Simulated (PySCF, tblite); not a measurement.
Isomers of C2H8F2Si2. Computed values, GFN2-xTB/tblite, gas phase, harmonic and unscaled. This tight-binding method is rough: wavenumbers can miss measured ones by several per cent, in bad cases by 10 to 20. Modes of hydrogen on silicon can be 10 to 20 % off. One conformer each.

Electronic energies: PBE0/pcSseg-1 single points on the GFN2-xTB geometries (PySCF, gas phase).

```json
{"SMILES": "C[Si@@H](F)C[SiH2]F", "electronic energy, lowest = 0 (kJ/mol)": "0.0"}
{"SMILES": "C[C@@H](F)[SiH2][SiH2]F", "electronic energy, lowest = 0 (kJ/mol)": "277.5"}
{"SMILES": "F[SiH2]C[C@H](F)[SiH3]", "electronic energy, lowest = 0 (kJ/mol)": "276.3"}
```

Problem. How do GFN2-xTB zero-point energies change the relative energies?

Solution. 
```csv
SMILES,ZPE (kJ/mol),of it from modes above 1550 cm⁻¹,electronic (kJ/mol),"with ZPE, lowest = 0 (kJ/mol)",lowest mode (cm⁻¹),rings
C[Si@@H](F)C[SiH2]F,246.0,131.7,0.0,0.0,32,0
F[SiH2]C[C@H](F)[SiH3],235.0,122.3,276.3,265.3,38,0
C[C@@H](F)[SiH2][SiH2]F,241.0,125.4,277.5,272.5,30,0
```

The zero-point energies span 11.0 kJ/mol, from `F[SiH2]C[C@H](F)[SiH3]` to `C[Si@@H](F)C[SiH2]F`. The order is unchanged.

Problem. And how do the electronic energies of GFN2-xTB itself compare?

Solution. `C[Si@@H](F)C[SiH2]F` 0.0; `F[SiH2]C[C@H](F)[SiH3]` 164.6; `C[C@@H](F)[SiH2][SiH2]F` 180.7 kJ/mol, lowest = 0. Against the energies above, taken from the same isomer `C[Si@@H](F)C[SiH2]F`, the largest difference is 111.7 kJ/mol.

Problem. What do entropy and thermal enthalpy add at 298.15 K and 1 bar (rigid rotor, harmonic oscillator, one conformer each)?

Solution. 
| SMILES | point group | symmetry number | S (J/(mol K)) | H − H(0) (kJ/mol) | ZPE + H − H(0) − TS (kJ/mol) |
| --- | --- | --- | --- | --- | --- |
| C[Si@@H](F)C[SiH2]F | C1 | 1 | 412.4 | 28.28 | 151.3 |
| F[SiH2]C[C@H](F)[SiH3] | C1 | 1 | 404.5 | 27.46 | 141.8 |
| C[C@@H](F)[SiH2][SiH2]F | C1 | 1 | 413.9 | 28.14 | 145.7 |

Wall-clock times with 14 atoms in the input: PBE0/pcSseg-1 NMR shielding in PySCF (3 runs), 16 to 22 s each. They ran on one thread of Arm Neoverse V1 or Arm Neoverse V2. The hosts were shared, so the times are rough.
